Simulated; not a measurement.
At LXIII, 23 electrons, occupied as [Ne] 3s2 3p5.75 3d5 4p0.25 (fractional occupations, a model configuration). Calculated with a radial shooting solver on a logarithmic mesh with Libxc functionals: scalar-relativistic Kohn-Sham, BLYP, spin-unpolarised, spherical densities, finite nucleus; Fermi nuclear charge, rms radius 5.5391 fm.

Local quantities along the radius. ELF = 1/(1 + alpha^2) is the electron localisation function; alpha = (tau - tau_W)/tau_unif compares the Pauli kinetic energy density with that of the uniform gas; r v_xc is r times the local exchange-correlation potential (hartree bohr); -r V(r) is the screened charge that the Kohn-Sham potential presents (atomic units); 4 pi r^2 rho is in e/bohr. tau is taken from the large components.

r (bohr),ELF,alpha,r v_xc,-r V(r),4 pi r^2 rho
0.0006681,1.000,0.01940,-0.1299,84.79,8.227
0.0008425,1.000,0.02047,-0.1420,84.72,11.51
0.001071,1.000,0.02201,-0.1578,84.62,16.15
0.001351,0.999,0.02410,-0.1769,84.50,22.16
0.001703,0.999,0.02703,-0.2002,84.35,30.03
0.002165,0.999,0.03138,-0.2289,84.15,40.42
0.002731,0.999,0.03757,-0.2614,83.92,52.76
0.003472,0.998,0.04734,-0.2994,83.61,67.67
0.004378,0.996,0.06240,-0.3396,83.25,83.32
0.005566,0.992,0.08864,-0.3832,82.78,99.09
0.007019,0.982,0.1340,-0.4248,82.24,111.5
0.008852,0.954,0.2194,-0.4628,81.58,118.6
0.01125,0.865,0.3948,-0.4949,80.78,118.4
0.01419,0.660,0.7169,-0.5177,79.85,112.2
0.01804,0.413,1.191,-0.5369,78.74,105.3
0.02275,0.336,1.407,-0.5681,77.49,106.5
0.02892,0.461,1.082,-0.6518,76.07,121.4
0.03648,0.673,0.6977,-0.7656,74.55,143.0
0.046,0.778,0.5348,-0.8511,72.89,153.8
0.05848,0.708,0.6423,-0.8776,71.08,137.9
0.07375,0.413,1.192,-0.8481,69.29,106.5
0.09375,0.269,1.648,-0.8386,67.49,89.45
0.1182,0.516,0.9692,-0.9872,65.97,97.15
0.1503,0.764,0.5563,-1.088,64.61,96.54
0.1895,0.771,0.5445,-1.007,63.62,64.86
0.239,0.514,0.9717,-0.7836,62.97,26.32
0.3039,0.072,3.579,-0.5456,62.59,6.213
0.3832,0.009,10.23,-0.4043,62.41,1.296
0.4872,0.005,13.50,-0.3003,62.30,0.2343
0.6144,0.001,36.00,-0.9029,62.90,0.02245
0.781,0.000,313.9,-0.9448,62.95,0.0006030

On this mesh the ELF has minima near r = 0.023, 0.094 bohr, which separate the shells, and maxima near 0.046 (0.78), 0.17 (0.79).

The run behind this needed 0.08 s on one thread of Intel Xeon Platinum 8375C. The host was shared with other jobs, which can slow a run.
